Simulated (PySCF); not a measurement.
Correlation energy of Rn⁸⁴⁺ (radon, charge +84)

1s2, closed-shell 1S. Computed with PySCF 2.14 in an even-tempered Gaussian basis (15 s from 290 bohr⁻², ratio 2.2; 7 p from 440 bohr⁻², ratio 2.4; 4 d from 1300 bohr⁻², ratio 2.4; 3 f from 2000 bohr⁻², ratio 2.4; 3 g from 3000 bohr⁻², ratio 2.4), with no relativity, point nucleus. Frozen: nothing; 2 electrons correlated; the 11 highest virtual orbitals of each spin left out.

With two correlated electrons CCSD is exact within the correlated space (frozen core and kept virtual orbitals).

```
level  correlation energy (mhartree)
 CCSD                         -45.85
```

Diagnostics: T1 = 2.9e-07, D1 = 0.0000, largest double amplitude 0.000.

Task: Is a single reference adequate?

Result: Yes, within this model without spin-orbit coupling: T1 lies below 0.03 and no double amplitude reaches 0.07.

At this charge a non-relativistic calculation is a model, useful for the Z dependence of the correlation energy.
